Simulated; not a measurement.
Calculated with an electronic-structure code (gas phase, PBE0-D4/def2-TZVP geometries, no zero-point term in ΔE). CCSD(T)/CBS adds triple-zeta CCSD(T) − MP2 to the extrapolated MP2 energy (def2 sets, frozen cores). This one scheme is used for every species. DFT in def2-TZVPP. B3LYP here is the variant with VWN-RPA as its local correlation; programs differ in this. HSE06 is defined as in plane-wave codes. def2 core potentials past Kr. For Sb outer-core shells are correlated without core-valence functions, which leaves a few kJ/mol of doubt a bond. Each species was taken in one conformer, which may not be the lowest.

Consider the hydrogenolysis of a C–C bond: `BC[CH2][SbH2]` + H₂ → `[CH3][SbH2]` + `BC`.

`BC[CH2][SbH2]`:

Z-matrix (Å, degrees):
```
C
C 1 1.544
B 1 1.550 2 96.3
H 1 1.091 2 109.6 3 -120.2
H 1 1.091 2 109.6 3 120.2
Sb 2 2.177 1 115.1 3 -179.7
H 2 1.094 1 112.1 3 -59.9
H 2 1.094 1 112.0 3 60.5
H 3 1.199 1 120.3 2 86.1
H 3 1.199 1 120.4 2 -85.9
H 6 1.711 2 93.4 1 -45.5
H 6 1.711 2 93.3 1 46.0
```

H₂:

```xyz
2

H    -0.270    0.019   -0.257
H     0.270   -0.019    0.257
```

`[CH3][SbH2]`:

Z-matrix (Å, degrees):
```
C
Sb 1 2.162
H 1 1.088 2 111.0
H 1 1.090 2 108.7 3 120.8
H 1 1.090 2 108.7 3 -120.8
H 2 1.711 1 94.2 3 -45.5
H 2 1.711 1 94.2 3 46.1
```

`BC`:

Cartesian coordinates in Å:
```
B 0.010 -0.024 -0.879
C -0.034 0.093 0.664
H -0.932 -0.439 -1.492
H 1.010 0.234 -1.487
H -1.029 0.223 1.092
H 0.311 -0.900 1.005
H 0.664 0.812 1.096
```

```
             level  ΔE (kJ/mol)  difference from CCSD(T)/CBS
       LDA (SPW92)        -66.3                          6.0
            PBE-D4        -70.2                          2.1
         revPBE-D4        -63.6                          8.7
           BLYP-D4        -72.2                          0.1
            B97M-V        -83.9                        -11.6
           PBE0-D4        -75.9                         -3.6
          B3LYP-D4        -78.1                         -5.8
        r2SCANh-D4        -77.0                         -4.7
        r2SCAN0-D4        -79.0                         -6.7
          HSE06-D4        -75.9                         -3.6
          BHLYP-D4        -84.8                        -12.5
      CAM-B3LYP-D4        -83.6                        -11.3
           ωB97X-V        -80.1                         -7.8
           ωB97M-V        -79.1                         -6.8
            B2PLYP        -83.2                        -10.9
          PBE-QIDH        -77.5                         -5.2
               PBE        -78.7                         -6.4
              BLYP        -89.8                        -17.5
            r2SCAN        -77.8                         -5.5
              PBE0        -83.4                        -11.1
           r2SCANh        -79.5                         -7.2
           r2SCAN0        -81.8                         -9.5
             BHLYP        -95.7                        -23.4
         CAM-B3LYP        -91.4                        -19.1
           LC-ωPBE        -87.3                        -15.0
RPA@PBE/def2-TZVPP        -71.7                          0.6
       HF/def2-SVP       -109.2                        -36.9
      MP2/def2-SVP        -70.4                          1.9
     CCSD/def2-SVP        -81.1                         -8.8
  CCSD(T)/def2-SVP        -75.4                         -3.1
     HF/def2-TZVPP       -108.2                        -35.9
    MP2/def2-TZVPP        -66.4                          5.9
SCS-MP2/def2-TZVPP        -73.5                         -1.2
   CCSD/def2-TZVPP        -80.4                         -8.1
CCSD(T)/def2-TZVPP        -73.7                         -1.4
     HF/def2-QZVPP       -108.0                        -35.7
SCS-MP2/def2-QZVPP        -72.9                         -0.6
      HF/CBS(def2)       -107.9                        -35.6
     MP2/CBS(def2)        -65.1                          7.2
    CCSD/CBS(def2)        -79.1                         -6.8
       CCSD(T)/CBS        -72.3                            0
```

Largest T1 diagnostic among the species: 0.013.

The D4 term adds +13.5 kJ/mol with B3LYP and +7.5 kJ/mol with PBE0; it sums over pairs of atoms, weighted by their polarisabilities, and B3LYP, whose exchange is more repulsive, gets the larger term. From r2SCAN to r2SCAN0 (25 % exact exchange), in def2-TZVPP and without D4, ΔE moves by −4.0 kJ/mol. In def2-TZVPP, CCSD(T) changes the Hartree–Fock value by +34.5 kJ/mol (the triples alone add +6.8 kJ/mol) and MP2 changes it by +41.8 kJ/mol.

CCSD(T)/CBS has its own doubt, a few kJ/mol and more with outer-core shells, so smaller differences from it don't rank the levels.

Wall-clock times of runs on species here (2 to 12 atoms): CCSD(T)/def2-SVP single point (4 runs), 0.1 to 8 s each; BHLYP-D4/def2-TZVPP single point (4 runs), 0.1 to 3.2 s each; LC-wPBE/def2-TZVPP single point (2 runs), 1.5 to 2.9 s each; B3LYP-D4/def2-TZVPP single point (4 runs), 0.1 to 5 s each; wB97M-V/def2-TZVPP single point (4 runs), 0.15 to 13 s each; PBE0-D4/def2-TZVP vibrational analysis (4 runs), 0.15 s to 2.8 min each. They ran on 2 to 4 threads of Arm Neoverse V1 (where recorded). Some hosts were shared with other jobs. The program was a development build.
